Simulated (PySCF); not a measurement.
Structure problem from calculated spectra and properties.

Elements present: C, F, H and O. Monoisotopic mass: 140.0449 u.

- UV, strongest line: among the 10 lowest singlet transitions: S7 at 8.35 eV (148 nm, f = 0.021) [TDDFT B3LYP/def2-SVPD]
- Triplet: lowest triplet excitation (Tamm–Dancoff): 6.94 eV [TDA B3LYP/def2-SVPD]
- UV, first state: lowest singlet excitation: 7.17 eV (173 nm, f = 0.004) [TDDFT B3LYP/def2-SVPD]
- 13C NMR: chemical shifts (computed TMS as zero) by class: 122.4 (1 C), 76.0 (1 C), 57.1 (1 C), 20.7 (1 C), 10.1 (1 C) ppm [GIAO PBE0/pcSseg-1]
- 1H NMR: chemical shifts (computed TMS as zero) by class: 6.03 (1 H), 4.18 (1 H), 3.43 (1 H), 1.22 (3 H), 1.18 (1 H) ppm [GIAO PBE0/pcSseg-1]
- Rotational structure: rotational constants A, B, C: 2.523, 1.023, 0.850 GHz [PBE0-D3(BJ)/def2-SVP]

The electronic properties come from PySCF, for the isolated species, density fitting. Levels stand in brackets. The structure is a single PBE0-D3(BJ)/def2-SVP conformer in the gas phase; no vibrational or solvent corrections. NMR values are class means; diastereotopic atoms form classes of their own.

Task: Which formula fits the mass and the elements?

Result: C5H7F3O (calculated 140.0449). No other formula that holds each of these elements comes within 0.0003 u with a fitting electron parity and a possible valence count.

Task: What is the compound? Reason from the data.

Result: Numbering: `[CH3:1][C@@H:2]1[C@@H:3]([F:4])[C@@H:5]1[O:6][CH:7]([F:8])[F:9]`. Its formula, C5H7F3O, gives 1 degree of unsaturation: 1 ring and 0 π bonds in the structure found. 5 carbons fall into 5 classes; from least to most shielded: CHF2 carbon [C7] (122.4 ppm), sp3 C–F carbon [C3] (76.0 ppm), ring sp3 carbon bound to oxygen [C5] (57.1 ppm), three-membered-ring carbon [C2] (20.7 ppm), methyl carbon [C1] (10.1 ppm). Hydrogen classes from least to most shielded: 1 H on a CHF2 carbon, C7 (6.03 ppm), 1 H on an sp3 C–F carbon, C3 (4.18 ppm), 1 H on an sp3 carbon bound to oxygen, C5 (3.43 ppm), 3 H on a methyl carbon, C1 (1.22 ppm, a mean of values up to 0.6 ppm apart in this geometry), 1 H on a three-membered-ring carbon, C2 (1.18 ppm). The optimised geometry has point group C1 and is an asymmetric top. Structure: `[C@H]1(OC(F)F)[C@H](F)[C@H]1C`. Computed isomers that give other values at the same levels: `CC[C@@H](O)C(F)=C(F)F` (13C chemical shifts (computed TMS as zero) by class: 162.8 (1 C), 140.6 (1 C), 72.9 (1 C), 34.7 (1 C), 11.0 (1 C) ppm); `CCCC(=O)C(F)(F)F` (rotational constant A: 3.165 GHz; this holds for the one conformer computed); `C[C@@H]1[C@@H](F)[C@H]1OC(F)F` (1H chemical shifts (computed TMS as zero) by class: 6.01 (1 H), 3.85 (1 H), 2.80 (1 H), 1.33 (1 H), 1.10 (3 H) ppm). The assignments are read from this structure; whether some other isomer fits the data as well wasn't checked. The mirror image fits equally.

The values belong to the conformer `[CH3:1][C@@H:2]1[C@@H:3]([F:4])[C@@H:5]1[O:6][CH:7]([F:8])[F:9]`: C3–C5–O6–C7 73°, C5–O6–C7–F8 -80°.

Wall-clock times with 16 atoms in the input: PBE0/pcSseg-1 NMR shielding (3 runs), 25 to 50 s each; PBE0-D3(BJ)/def2-SVP geometry optimisation (2 runs), 88 s to 3.7 min each; TDDFT B3LYP/def2-SVPD, 7.1 min. They ran on one thread of various Arm Neoverse and Intel Xeon processors. Each time covers all that its run computed. The hosts were shared with other jobs.
